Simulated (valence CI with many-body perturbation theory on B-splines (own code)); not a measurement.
Results of a calculation; reference values are marked as such.
# Ladder of approximations for Bh58+

Level of theory: configuration interaction combined with many-body perturbation theory (CI+MBPT): three valence electrons over a frozen Dirac-Fock core [Kr] 4d10, radial functions for each j: 8 s, 8 p, 9 d, 9 f, 6 g, 3 h, 2 i, with the one-electron correlation potential Σ1 (screened to all orders), the two-electron term Σ2, the three-electron term Σ3, Breit, model QED; selected single and double excitations, second order for the rest, scaled by the run's own slope (own B-spline code, finite nucleus).

No measured spectrum was set against this ion. As an estimate, large intervals hold to a few tenths of a per cent, small ones and those within an open d or f shell to about a per cent. Core correlation moves these levels by up to 10000 cm⁻¹, and in measured spectra 5 to 20 % of such shifts remained as error; rates that hang on mixing are uncertain with them. Only levels of the ground parity were solved; by the run's estimate the other parity begins above the list, which can be wrong where configurations are misplaced. The start configuration was taken from a lighter ion of the sequence.

Each rung adds one term. CI alone is the Dirac-Coulomb CI over the frozen core; QED comes last and gives the full result, which names the levels. Energies are above (4f5/2^3) J=9/2 on the same rung, in cm⁻¹.

Levels are named by their leading jj configuration (3d3/2^4 stands for four electrons in 3d with j = 3/2), which in mixed levels can hold well under half, so a name can repeat and another be missing. Letters in brackets count levels of one name in rising energy.

```tsv
Level	CI alone
(4f5/2^3) J=3/2	75976
(4f5/2^3) J=5/2	126360
(4f5/2^2 4f7/2) J=11/2 [a]	265698
(4f5/2^2 4f7/2) J=9/2 [a]	304502
(4f5/2^2 4f7/2) J=13/2	338247
(4f5/2^2 4f7/2) J=5/2 [a]	333459
(4f5/2^2 4f7/2) J=3/2 [a]	334682
(4f5/2^2 4f7/2) J=7/2 [a]	338348
(4f5/2^2 4f7/2) J=15/2	377143
(4f5/2^2 4f7/2) J=7/2 [b]	374239
(4f5/2^2 4f7/2) J=5/2 [b]	394724
(4f5/2^2 4f7/2) J=1/2	395623
(4f5/2^2 4f7/2) J=3/2 [b]	396291
(4f5/2^2 4f7/2) J=11/2 [b]	403903
(4f5/2^2 4f7/2) J=9/2 [b]	435176
(4f5/2^2 4f7/2) J=7/2 [c]	551095
```

Q: What do these energies become with core correlation, Breit and QED?

A: (4f5/2^3) J=3/2 75932 (-45); (4f5/2^3) J=5/2 125846 (-514); (4f5/2^2 4f7/2) J=11/2 [a] 262484 (-3215); (4f5/2^2 4f7/2) J=9/2 [a] 300687 (-3815); (4f5/2^2 4f7/2) J=13/2 329381 (-8866); (4f5/2^2 4f7/2) J=5/2 [a] 330812 (-2647); (4f5/2^2 4f7/2) J=3/2 [a] 333749 (-934); (4f5/2^2 4f7/2) J=7/2 [a] 334233 (-4115); (4f5/2^2 4f7/2) J=15/2 363808 (-13335); (4f5/2^2 4f7/2) J=7/2 [b] 370382 (-3858); (4f5/2^2 4f7/2) J=5/2 [b] 390693 (-4032); (4f5/2^2 4f7/2) J=1/2 391030 (-4593); (4f5/2^2 4f7/2) J=3/2 [b] 391935 (-4356); (4f5/2^2 4f7/2) J=11/2 [b] 394006 (-9898); (4f5/2^2 4f7/2) J=9/2 [b] 424658 (-10518); (4f5/2^2 4f7/2) J=7/2 [c] 541672 (-9423).

Q: How does the ionisation energy move along the ladder, and which term matters most?

A: CI alone 3558.5, + Σ1 3562.6, + Σ2 3570.5, + Σ3 3570.5, + Breit 3568.7, + QED 3569.0 eV. The largest step is Σ2, 7.8 eV.

Timing: the calculation behind this took 85 s of wall time on one thread of Intel Xeon at 2.3 GHz. The host was shared, so the time is rough.
